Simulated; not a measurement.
Reactions of `OC(O)(O)I`.

Isolated molecules relaxed with PBE0-D4/def2-TZVP; ΔE leaves out vibrations. CBS: MP2 limit from def2 TZ/QZ plus the TZ coupled-cluster correction, frozen cores. This one scheme is used for every species, atoms too. Functionals use def2-TZVPP. No spin–orbit coupling; open shells (•) take unrestricted orbitals. Spin–orbit coupling would lower the free atoms: a little for C, O; strongly for I. def2 core potentials past Kr. For Br, I outer-core shells are correlated without core-valence functions, so the limit isn't a true one: a few kJ/mol of doubt a bond, and 10 to 20 or more in all where bonds break to atoms. Scalar relativity is left out up to krypton. One conformer a species, not always the lowest.

```
                                        reaction  r2SCAN-D4 (kJ/mol)  CCSD(T)/CBS(def2) (kJ/mol)
             `OC(O)(O)I` → C• + 3 H• + I• + 3 O•                2905                        2892
            `OC(O)(O)I` + H–F → `OC(O)(O)F` + HI                 -16                         -17
               `OC(O)(O)I` + H₂ → `OC(O)I` + H₂O                 -21                         -51
`OC(O)(O)I` + `O[SiH3]` → `OC(O)(O)O[SiH3]` + HI                 -10                         -22
          `OC(O)(O)I` + HBr → `OC(O)(Br)I` + H₂O                  59                          34
```

Largest T1 diagnostic: 0.012, for `OC(O)(O)O[SiH3]`.

Wall-clock times of runs on species here (2 to 12 atoms): PBE0-D4/def2-TZVPP single point (11 runs), 0.05 to 3.4 s each; PBE0-D4/def2-TZVP vibrational analysis (10 runs), 0.15 s to 2.3 min each. They ran on 2 to 4 threads of various AMD EPYC, Arm Neoverse and Intel Xeon processors (where recorded). Some hosts were shared, and the program was a development build.
